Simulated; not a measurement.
Starting geometry of a relaxation: Hf2O4, start arrangement: ladder, atoms in the order O-Hf-Hf-O-O-O.

```xyz
6

O     -1.0457    -2.0914     0.0000
Hf     1.0457    -2.0914     0.0000
Hf     1.0457     0.0000     0.0000
O     -1.0457     0.0000     0.0000
O     -1.0457     2.0914     0.0000
O      1.0457     2.0914     0.0000
```
Charge 0, spin multiplicity 1.

Q: Does this structure survive relaxation with PBE0-D3(BJ)/def2-TZVP with def2 ECPs, restricted, and what comes out?

A: After 25 energy evaluations the energy has fallen by 1730.5 kJ/mol and the atoms rearrange to a network that is three-dimensional, 7 bonds (1 Hf with 2 neighbours, 1 Hf with 4 neighbours, 4 O with 2 neighbours). Against the start: No longer counted as bonds: Hf2–Hf3 (2.09 → 2.93 Å). Newly counted as bonds: O1–Hf3 (2.96 → 2.01 Å), Hf2–O4 (2.96 → 1.90 Å), Hf3–O5 (2.96 → 1.95 Å), O5–O6 (2.09 → 1.48 Å). The end point (C2v): minimum.

Final geometry:
```xyz
6

O      0.4786    -1.4279     0.8357
Hf    -0.2951    -2.4460    -0.5717
Hf     0.0466     0.3865     0.0906
O     -0.7440    -0.7695    -1.3490
O     -0.3910     2.1225     0.8579
O      0.9048     2.1344     0.1365
```

Another start of this set ends 318.4 kJ/mol lower at this level (three-dimensional, 6 bonds (2 Hf with 3 neighbours, 2 O with 1 neighbour, 2 O with 2 neighbours); C2v). The run left the plane of its flat start without a push: numerical noise or an electronic solution of lower symmetry broke it. Spin–orbit coupling is left out, which matters for heavy atoms. The multiplicity was held at 1; other spin states were not compared, and one may lie lower. Bonds are judged by distance (1.2 times the sum of covalent radii, 1.32 for bridging hydrogen, 1.5 where pieces are held stiffly; atoms across a flat four-ring of two O, N, S or halogen bridges, and doubly bridged s-block atoms, are not joined).
